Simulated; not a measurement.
Reactions of `F[SiH]([GaH2])[SeH]`.

Calculated with an electronic-structure code (gas phase, PBE0-D4/def2-TZVP geometries, no zero-point term in ΔE). CCSD(T)/CBS adds triple-zeta CCSD(T) − MP2 to the extrapolated MP2 energy (def2 sets, frozen cores). This one scheme is used for every species, atoms too. For atomizations the MP2-based limit and the directly extrapolated one differ by several kJ/mol either way, and by 10 to 25 for some Ge, Se and Sn compounds, so smaller differences from it don't rank the levels. DFT in def2-TZVPP. No spin–orbit coupling; open shells (•) take unrestricted orbitals. Spin–orbit coupling would lower the free atoms: a little for F, Si; clearly for Ga, Se. def2 core potentials past Kr. Bonds to Ga, Ge, In, Se, Te are less sure, by a few kJ/mol each and by 10 to 20 or more in all where they break to atoms, as the def2 sets lack core-valence functions. Scalar relativity is left out up to krypton. One conformer a species, not always the lowest. Close contacts that the SMILES don't draw, and that count in the energies: Se···B 2.25 Å in `B[SiH](F)[SeH]`.

```tsv
reaction	PBE-D4 (kcal/mol)	PBE0-D4 (kcal/mol)	CCSD/CBS(def2) (kcal/mol)	CCSD(T)/CBS(def2) (kcal/mol)
`F[SiH]([GaH2])[SeH]` + `N=C=CF` → `N=C=C(F)[SeH]` + `F[SiH2][GaH2]`	26.5	27.6	28.5	28.3
`F[SiH]([GaH2])[SeH]` + `[CH3][AlH][SiH3]` → `[CH3][AlH][SiH2][GaH2]` + `F[SiH2][SeH]`	-3.4	-4.1	-4.5	-4.6
`F[SiH]([GaH2])[SeH]` + `[GeH3][TeH]` → `[GaH2][Te][GeH3]` + `F[SiH2][SeH]`	-23.6	-25.4	-27.9	-27.9
`F[SiH]([GaH2])[SeH]` → F• + Ga• + 4 H• + Se• + Si•	536.1	529.3	533.0	541.0
`F[SiH]([GaH2])[SeH]` + `[CH3][InH][Cl]` → `[CH3][In]([Cl])[SeH]` + `F[SiH2][GaH2]`	-7.0	-8.0	-10.2	-9.8
`F[SiH]([GaH2])[SeH]` + `C[O][AlH2]` → `F[SiH2][GaH2]` + `C[O][AlH][SeH]`	-9.4	-10.7	-12.2	-11.6
`F[SiH]([GaH2])[SeH]` + NH₃ → `N[SiH](F)[SeH]` + `[GaH3]`	-6.8	-9.3	-12.2	-11.3
`F[SiH]([GaH2])[SeH]` + `C1[SiH2]S1` → `[SeH][SiH]1CS1` + `F[SiH2][GaH2]`	3.4	2.8	2.3	2.5
`F[SiH]([GaH2])[SeH]` + `B[SiH2]F` → `B[SiH](F)[SeH]` + `F[SiH2][GaH2]`	-7.1	-4.9	0.5	-1.4
`F[SiH]([GaH2])[SeH]` + `CBN` → `CB[NH][GaH2]` + `F[SiH2][SeH]`	-1.0	-2.6	-7.2	-7.0
```

Largest T1 diagnostic: 0.014, for `N=C=CF`.

Wall times of runs on species here (4 to 12 atoms): PBE-D4/def2-TZVPP single point (22 runs), 0.8 to 4.5 s each; PBE0-D4/def2-TZVPP single point (22 runs), 0.46 to 4.2 s each; PBE0-D4/def2-TZVP relaxation (22 runs), 2.3 s to 3.5 min each; CCSD(T)/def2-TZVPP single point (22 runs), 1.6 s to 3.6 min each; PBE0-D4/def2-TZVP vibrational analysis (18 runs), 7.5 s to 2.7 min each. They ran on 2 to 4 threads of various AMD EPYC, Arm Neoverse and Intel Xeon processors (where recorded). Some hosts were shared with other jobs. The program was a development build.
